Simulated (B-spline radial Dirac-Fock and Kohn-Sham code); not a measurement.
Form factor and incoherent scattering function of Pu

System: the Pu atom, [Rn] 5f4 6d2 7s2 (an excited configuration).

Input file task.json (cfg lists n, l and occupation; rrms is the nuclear radius in fm):

```json
{"items": [{
  "Z": 94,
  "q": 0,
  "cfg": [[1, 0, 2], [2, 0, 2], [2, 1, 6], [3, 0, 2], [3, 1, 6], [3, 2, 10], [4, 0, 2], [4, 1, 6], [4, 2, 10], [4, 3, 14], [5, 0, 2], [5, 1, 6], [5, 2, 10], [5, 3, 4], [6, 0, 2], [6, 1, 6], [6, 2, 2], [7, 0, 2]],
  "A": 244,
  "rrms": 5.8948,
  "do": ["scatter"],
  "s": [0.0, 0.05, 0.1, 0.15, 0.2, 0.25, 0.3, 0.35, 0.4, 0.45, 0.5, 0.6, 0.7, 0.8, 0.9, 1.0, 1.1, 1.2, 1.4, 1.6, 1.8, 2.0, 2.5, 3.0, 3.5, 4.0, 5.0, 6.0],
  "pz": [0, 0.1, 0.2, 0.3, 0.4, 0.5, 0.6, 0.8, 1.0, 1.2, 1.4, 1.6, 1.8, 2.0, 2.5, 3.0, 4.0, 5.0, 7.0, 10.0, 15.0, 20.0, 30.0, 40.0, 60.0, 100.0],
  "hv_scatter": [2000, 8047.8, 10000, 17479.3, 20000, 30000, 100000, 200000]
}]}
```

Command: `python xray_run.py task.json out`

Calculated with a radial finite-basis atomic code, using Dirac-Fock orbitals of the configuration average with a finite nucleus. f₀ is the Fourier transform of the spherical electron density, S the Waller-Hartree incoherent function, and s = sin θ/λ. The electron scattering factor follows from the Mott-Bethe formula f_e = 0.023934 Å⁻¹·(Z − f₀)/s².

```
s (Å⁻¹)      f₀       S  f_e (Å)
      0  94.000   0.000        –
   0.05  92.203   2.278   17.205
    0.1  88.075   6.021   14.180
   0.15  83.377   9.417   11.300
    0.2  78.750  12.627    9.125
   0.25  74.313  15.594    7.539
    0.3  70.137  18.374    6.346
   0.35  66.279  21.007    5.416
    0.4  62.756  23.456    4.674
   0.45  59.546  25.698    4.072
    0.5  56.609  27.765    3.580
    0.6  51.394  31.579    2.833
    0.7  46.874  35.137    2.302
    0.8  42.928  38.460    1.910
    0.9  39.479  41.542    1.611
      1  36.451  44.381    1.377
    1.1  33.764  46.962    1.191
    1.2  31.346  49.274    1.041
    1.4  27.120  53.185    0.817
    1.6  23.560  56.449    0.659
    1.8  20.633  59.350    0.542
      2  18.323  62.017    0.453
    2.5  14.682  67.893    0.304
      3  12.591  72.609    0.216
    3.5  10.844  76.153    0.162
      4   9.195  78.798    0.127
      5   6.654  82.538    0.084
      6   5.299  85.132    0.059
```

f₀ starts at the number of electrons, 94, and has fallen to half at s ≈ 0.70 Å⁻¹. The sum of ⟨r²⟩ over the electrons is 105.6 bohr². It fixes the forward electron scattering factor, f_e(0) = (a₀/3)Σ⟨r²⟩ = 18.624 Å.
